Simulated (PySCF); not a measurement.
# Basis-set dependence of population analyses: `[SiH3]n1cnnc1`

Compound: C₂H₅N₃Si.
Geometry (PBE0-D3(BJ)/def2-SVP, Å), atoms numbered from 1 in this order:
```
atom  x, y, z in Å
Si1   -1.612    0.250    0.168
N2     0.144   -0.014    0.008
C3     1.089    0.811   -0.553
N4     2.266    0.256   -0.541
N5     2.134   -0.972    0.033
C6     0.881   -1.123    0.351
H7    -1.810    1.715    0.327
H8    -2.316   -0.245   -1.047
H9    -2.051   -0.504    1.371
H10    0.861    1.803   -0.943
H11    0.452   -2.000    0.835
```

PBE0 throughout (PySCF), one geometry, spherical d and f functions. Isolated species at its PBE0-D3(BJ)/def2-SVP geometry, gas phase. Atoms taken as equivalent share a column and are averaged.

Mulliken charges (e):

```json
{"basis": "STO-3G", "functions": "39", "Si1": "+0.674", "N2": "-0.348", "C3/C6": "+0.050", "N4/N5": "-0.183", "H7/H8/H9": "-0.090", "H10/H11": "+0.105"}
{"basis": "6-31G", "functions": "68", "Si1": "+0.763", "N2": "-0.830", "C3/C6": "+0.224", "N4/N5": "-0.288", "H7/H8/H9": "-0.084", "H10/H11": "+0.223"}
{"basis": "pcSseg-0", "functions": "68", "Si1": "+0.725", "N2": "-1.044", "C3/C6": "+0.339", "N4/N5": "-0.387", "H7/H8/H9": "-0.042", "H10/H11": "+0.270"}
{"basis": "6-31G*", "functions": "98", "Si1": "+0.501", "N2": "-0.550", "C3/C6": "+0.169", "N4/N5": "-0.276", "H7/H8/H9": "-0.051", "H10/H11": "+0.208"}
{"basis": "cc-pVDZ", "functions": "113", "Si1": "+0.344", "N2": "-0.336", "C3/C6": "+0.166", "N4/N5": "-0.180", "H7/H8/H9": "-0.027", "H10/H11": "+0.050"}
{"basis": "def2-SVP", "functions": "113", "Si1": "+0.501", "N2": "-0.432", "C3/C6": "+0.145", "N4/N5": "-0.157", "H7/H8/H9": "-0.053", "H10/H11": "+0.057"}
{"basis": "aug-cc-pVDZ", "functions": "187", "Si1": "-0.506", "N2": "-0.066", "C3/C6": "+0.482", "N4/N5": "-0.369", "H7/H8/H9": "+0.276", "H10/H11": "-0.241"}
{"basis": "6-311+G(2d,p)", "functions": "200", "Si1": "+0.621", "N2": "-0.340", "C3/C6": "-0.006", "N4/N5": "-0.224", "H7/H8/H9": "-0.038", "H10/H11": "+0.147"}
{"basis": "def2-TZVP", "functions": "222", "Si1": "+0.192", "N2": "-0.100", "C3/C6": "-0.046", "N4/N5": "-0.154", "H7/H8/H9": "+0.003", "H10/H11": "+0.148"}
{"basis": "cc-pVTZ", "functions": "254", "Si1": "+0.199", "N2": "-0.081", "C3/C6": "-0.046", "N4/N5": "-0.138", "H7/H8/H9": "-0.003", "H10/H11": "+0.130"}
{"basis": "IGLO-III", "functions": "269", "Si1": "+0.817", "N2": "-0.330", "C3/C6": "+0.157", "N4/N5": "-0.269", "H7/H8/H9": "-0.143", "H10/H11": "+0.084"}
```

IAO charges (e):

```tsv
basis	functions	Si1	N2	C3/C6	N4/N5	H7/H8/H9	H10/H11
STO-3G	39	+0.739	-0.307	-0.045	-0.161	-0.104	+0.146
6-31G	68	+0.588	-0.339	-0.006	-0.203	-0.065	+0.181
pcSseg-0	68	+0.584	-0.355	+0.012	-0.208	-0.060	+0.172
6-31G*	98	+0.715	-0.372	+0.025	-0.210	-0.103	+0.168
cc-pVDZ	113	+0.704	-0.366	+0.020	-0.206	-0.100	+0.168
def2-SVP	113	+0.725	-0.368	+0.024	-0.207	-0.106	+0.163
aug-cc-pVDZ	187	+0.707	-0.365	+0.021	-0.218	-0.099	+0.174
6-311+G(2d,p)	200	+0.742	-0.376	+0.023	-0.218	-0.108	+0.174
def2-TZVP	222	+0.753	-0.380	+0.024	-0.217	-0.111	+0.173
cc-pVTZ	254	+0.737	-0.376	+0.023	-0.215	-0.107	+0.172
IGLO-III	269	+0.750	-0.379	+0.023	-0.218	-0.110	+0.174
```

Hirshfeld charges (e):

```csv
basis,functions,Si1,N2,C3/C6,N4/N5,H7/H8/H9,H10/H11
STO-3G,39,+0.460,-0.123,+0.037,-0.162,-0.060,+0.046
6-31G,68,+0.381,-0.119,+0.035,-0.166,-0.052,+0.079
pcSseg-0,68,+0.400,-0.103,+0.027,-0.161,-0.056,+0.069
6-31G*,98,+0.372,-0.109,+0.041,-0.162,-0.058,+0.076
cc-pVDZ,113,+0.385,-0.100,+0.031,-0.150,-0.061,+0.068
def2-SVP,113,+0.394,-0.098,+0.034,-0.156,-0.062,+0.067
aug-cc-pVDZ,187,+0.398,-0.127,+0.035,-0.159,-0.058,+0.075
"6-311+G(2d,p)",200,+0.405,-0.130,+0.035,-0.160,-0.059,+0.076
def2-TZVP,222,+0.395,-0.122,+0.036,-0.158,-0.059,+0.074
cc-pVTZ,254,+0.391,-0.116,+0.035,-0.156,-0.059,+0.072
IGLO-III,269,+0.394,-0.122,+0.033,-0.159,-0.056,+0.074
```

ESP-fitted charges (e):

```tsv
basis	functions	Si1	N2	C3/C6	N4/N5	H7/H8/H9	H10/H11
STO-3G	39	+0.309	-0.068	+0.239	-0.330	-0.037	+0.026
6-31G	68	+0.386	-0.219	+0.305	-0.373	-0.055	+0.067
pcSseg-0	68	+0.484	-0.320	+0.376	-0.402	-0.075	+0.055
6-31G*	98	+0.317	-0.132	+0.193	-0.313	-0.046	+0.096
cc-pVDZ	113	+0.254	-0.090	+0.174	-0.301	-0.031	+0.093
def2-SVP	113	+0.311	-0.116	+0.217	-0.324	-0.046	+0.078
aug-cc-pVDZ	187	+0.256	-0.040	+0.155	-0.313	-0.035	+0.103
6-311+G(2d,p)	200	+0.254	-0.034	+0.137	-0.307	-0.034	+0.112
def2-TZVP	222	+0.258	-0.035	+0.151	-0.308	-0.038	+0.102
cc-pVTZ	254	+0.269	-0.051	+0.154	-0.304	-0.039	+0.100
IGLO-III	269	+0.261	-0.035	+0.147	-0.308	-0.037	+0.105
```

Problem. Which scheme is steadiest as the basis changes?

Solution. Largest range over the bases for any column: Hirshfeld 0.09 e, IAO 0.17 e, ESP-fitted 0.29 e, Mulliken 1.32 e. Hirshfeld charges move least and Mulliken charges most, counted in e. Without the minimal STO-3G basis the ranges are Hirshfeld 0.03, IAO 0.17, ESP-fitted 0.29, Mulliken 1.32 e.

Problem. How much do the charges still move between the two largest bases, cc-pVTZ and IGLO-III?

Solution. At most, over all atoms: Mulliken 0.618 e, IAO 0.013 e, Hirshfeld 0.006 e, ESP-fitted 0.016 e.

Problem. What do the same runs give for the total energy, the frontier levels and the dipole moment?

Solution. 
```csv
basis,energy (Eh),HOMO (eV),LUMO (eV),μ (D)
STO-3G,-526.1318,-4.38,3.26,6.16
6-31G,-532.3922,-7.06,-0.10,6.40
pcSseg-0,-531.6048,-7.09,-0.28,6.64
6-31G*,-532.5286,-7.21,-0.05,5.63
cc-pVDZ,-532.5668,-7.24,-0.03,5.47
def2-SVP,-532.2812,-7.22,-0.12,5.67
aug-cc-pVDZ,-532.5838,-7.54,-0.57,5.75
"6-311+G(2d,p)",-532.6304,-7.58,-0.59,5.75
def2-TZVP,-532.6542,-7.51,-0.39,5.62
cc-pVTZ,-532.6470,-7.46,-0.30,5.54
IGLO-III,-532.6566,-7.57,-0.36,5.70
```

The dipole is fixed by the density alone, so its range of 1.17 D shows that the density itself changes with the basis, not only its division among atoms.

Time and hardware: 11 timed runs behind this (inputs of 11 atoms) took 3.3 to 36 s of wall time each (median 10 s), on one thread of Arm Neoverse V1. Among them: PBE0/STO-3G NMR shielding, 3.3 s; PBE0/6-31G NMR shielding, 6.6 s; PBE0/def2-SVP NMR shielding, 9.8 s; PBE0/aug-cc-pVDZ NMR shielding, 21 s; PBE0/def2-TZVP NMR shielding, 28 s; PBE0/IGLO-III NMR shielding, 36 s. This isn't a like-for-like benchmark. The hosts were shared with other jobs.
